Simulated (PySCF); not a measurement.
C₄H₇GeNO₂.
Bonds: C1–Ge2, Ge2–C3, C3–N4 (triple), Ge2–O5, O5–C6, C6–C7, C7–O8, Ge2–O8. Hydrogens: H9, H10, H11 on C1; H12, H13 on C6; H14, H15 on C7.

A PySCF run (density fitting, gas phase, GFN2-xTB geometry) gave HOMO -6.41 eV, LUMO -1.77 eV, dipole 4.04 D.

Question: Which of these levels was it?
A. PBE/pcSseg-1
B. mPW1PW91/6-31G
C. PBE0/pcSseg-1
D. PBE0/def2-SVPD
E. CAM-B3LYP/6-311G**

Answer: A. It is PBE/pcSseg-1. All candidates on this geometry:

```csv
level and settings,kind,basis functions,SCF cycles,E (Eh),HOMO (eV),LUMO (eV),dipole (D)
"PBE/pcSseg-1, fitting basis def2-universal-jkfit, damping 0.1 at the start, DIIS from the seventh cycle",GGA,195,38,-2437.8770,-6.41,-1.77,4.04
PBE0/def2-SVPD,global hybrid,240,13,-2437.6812,-8.08,-0.94,4.09
PBE0/pcSseg-1,global hybrid,195,13,-2437.9302,-8.03,-0.84,4.13
"mPW1PW91/6-31G, energy threshold 1e-07 Eh",global hybrid,104,9,-2438.4724,-7.91,-0.69,4.03
CAM-B3LYP/6-311G**,range-separated hybrid,212,13,-2438.8779,-9.39,0.33,4.07
```

The nearest other candidate, by the summed differences of HOMO and LUMO, is PBE0/def2-SVPD: its HOMO differs by -1.67 eV and its LUMO by +0.83 eV. Cycle counts include a coarse-grid stage where the run had one. All basis functions are spherical, in the Pople sets too.

Time and hardware: 5 timed runs behind this (inputs of 15 atoms) took 12 to 91 s of wall time each (median 37 s), on one thread of AMD EPYC 7R13 or Intel Xeon Platinum 8488C. Among them: mPW1PW91/6-31G NMR shielding, 12 s; PBE/pcSseg-1 NMR shielding, 91 s. The times give a sense of scale, and aren't a controlled comparison. The hosts were shared, so the times are rough.
